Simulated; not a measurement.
All-electron atom: Lv80+ in [Kr] (not the ground configuration).

Method: Dirac Kohn-Sham, PBE, spin-unpolarised, spherical densities, finite nucleus; Fermi nuclear charge, rms radius 6.12 fm (estimated from 0.836 A^(1/3) + 0.57 fm); computed with a radial shooting solver on a logarithmic mesh with Libxc functionals.

Energy parts (hartree):
total: -45904.5561
kinetic: 71341.8494
electron-nucleus: -123266.9337
Hartree: 6539.0046
exchange-correlation: -518.4764

Orbitals (lengths in bohr, moments of r in powers of bohr; r(90%) holds 90 % of the orbital's charge):
\begin{tabular}{lrrrrr}
orbital & occ. & eigenvalue (hartree) & r(90%) & <r^4> & <r^2> \\ \hline
1s1/2 & 2 & -7964.051 & 0.0176 & 4.949e-08 & 0.0001238 \\
2s1/2 & 2 & -1813.328 & 0.0609 & 5.725e-06 & 0.001739 \\
2p1/2 & 2 & -1779.880 & 0.0508 & 2.878e-06 & 0.001092 \\
2p3/2 & 4 & -1289.311 & 0.0697 & 9.856e-06 & 0.002231 \\
3s1/2 & 2 & -634.3168 & 0.147 & 0.0001982 & 0.01135 \\
3p1/2 & 2 & -617.4545 & 0.139 & 0.0001559 & 0.009780 \\
3p3/2 & 4 & -494.1283 & 0.172 & 0.0003629 & 0.01529 \\
3d3/2 & 4 & -467.5866 & 0.151 & 0.0002120 & 0.01107 \\
3d5/2 & 6 & -447.1513 & 0.159 & 0.0002597 & 0.01242 \\
4s1/2 & 2 & -304.5484 & 0.285 & 0.002867 & 0.04517 \\
4p1/2 & 2 & -296.5942 & 0.280 & 0.002629 & 0.04280 \\
4p3/2 & 4 & -253.4048 & 0.326 & 0.004891 & 0.05895 \\
4d3/2 & 0 & -241.5237 & 0.313 & 0.004081 & 0.05281 \\
4d5/2 & 0 & -234.0803 & 0.324 & 0.004676 & 0.05674 \\
5s1/2 & 0 & -177.7694 & 0.473 & 0.02250 & 0.1293 \\
\end{tabular}

The highest occupied level is 4p3/2 at -6895.5 eV. The density falls to 0.001 e/bohr^3 at r = 0.61 bohr. Summed over all electrons, <r^2> = 0.6488 bohr^2, which gives a Langevin (diamagnetic) susceptibility term of -0.514 x 10^-6 cm^3/mol.

Timing: the run behind this took 0.13 s of wall time on one thread (processor not recorded).
